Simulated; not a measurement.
The numbers below are computed, except where a source is named.
Species: Ca2+. Configuration: [Ar].

Code: a radial shooting solver on a logarithmic mesh with Libxc functionals. Model: scalar-relativistic Kohn-Sham, PBE, spin-unpolarised, spherical densities, point nucleus.

Energy parts (Ry):
| part | energy |
|---|---|
| total | -1359.31784 |
| kinetic | 1368.60926 |
| electron-nucleus | -3208.30164 |
| Hartree | 551.70263 |
| exchange-correlation | -71.32810 |

Orbitals (lengths in bohr, moments of r in powers of bohr; <r^-3> diverges for s and p1/2):
orbital  occ.  eigenvalue (Ry)  <r^-3>
1s          2        -291.4196       -
2s          2        -31.59177       -
2p          6        -25.73949   187.0
3s          2         -4.57426       -
3p          6         -3.16483   19.87

The highest occupied level is 3p at -43.060 eV. For comparison, the ionisation energy in NIST's Atomic Spectra Database is 50.913 eV (measured). In exact Kohn-Sham theory the highest level is minus the ionisation energy, but local and semilocal functionals leave it too shallow, through self-interaction and a potential that decays too fast; potentials with the right tail come closer. Summed over all electrons, <r^2> = 15.34 bohr^2, which gives a Langevin (diamagnetic) susceptibility term of -12.2 x 10^-6 cm^3/mol.

The run behind this took 0.07 s on one thread (processor not recorded).
